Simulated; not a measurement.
Species: Sb19+. Configuration: [Ar] 3d10 4s2 4p2.

All-electron calculation, scalar-relativistic Kohn-Sham, AM05, spin-polarised, spherical densities, finite nucleus; open shells are filled with parallel spins first (spin-orbit coupling, left out, can overturn this in heavy ions); Fermi nuclear charge, rms radius 4.6802 fm. Program: a radial shooting solver on a logarithmic mesh with Libxc functionals.

Energy parts (eV):
total: -172156.565
kinetic: 180204.039
electron-nucleus: -399251.269
Hartree: 50884.533
exchange-correlation: -3993.868

Orbitals (lengths in bohr, moments of r in powers of bohr; r(90%) holds 90 % of the orbital's charge):
| orbital | occ. | eigenvalue (eV) | <r^2> | <r> | <r^4> | r(90%) |
|---|---|---|---|---|---|---|
| 1s up | 1 | -30803.48 | 0.001096 | 0.02844 | 3.133e-06 | 0.0511 |
| 1s down | 1 | -30802.56 | 0.001096 | 0.02844 | 3.133e-06 | 0.0511 |
| 2s up | 1 | -5131.944 | 0.01772 | 0.1226 | 0.0005383 | 0.189 |
| 2s down | 1 | -5131.352 | 0.01771 | 0.1226 | 0.0005382 | 0.189 |
| 2p up | 3 | -4664.337 | 0.01398 | 0.1070 | 0.0003868 | 0.174 |
| 2p down | 3 | -4663.480 | 0.01398 | 0.1070 | 0.0003868 | 0.174 |
| 3s up | 1 | -1402.006 | 0.1226 | 0.3276 | 0.02272 | 0.481 |
| 3s down | 1 | -1401.085 | 0.1224 | 0.3275 | 0.02263 | 0.480 |
| 3p up | 3 | -1249.290 | 0.1222 | 0.3248 | 0.02357 | 0.487 |
| 3p down | 3 | -1248.244 | 0.1220 | 0.3245 | 0.02344 | 0.486 |
| 3d up | 5 | -1018.489 | 0.1057 | 0.2993 | 0.02012 | 0.469 |
| 3d down | 5 | -1017.445 | 0.1054 | 0.2990 | 0.01995 | 0.468 |
| 4s up | 1 | -587.0279 | 0.5555 | 0.7040 | 0.4300 | 0.996 |
| 4s down | 1 | -580.6431 | 0.5560 | 0.7040 | 0.4321 | 0.998 |
| 4p up | 2 | -533.1054 | 0.5954 | 0.7268 | 0.5007 | 1.04 |
| 4p down | 0 | -526.7657 | 0.5970 | 0.7274 | 0.5051 | 1.04 |

The highest occupied level is 4p up at -533.11 eV. The spin density at the nucleus is -5.687 e/bohr^3 (1s -3.390, 2s 0.529, 3s -0.512, 4s -2.314). Spin moment in Bohr magnetons: 2.

Timing: the run behind this took 0.2 s of wall time on one thread (processor not recorded).
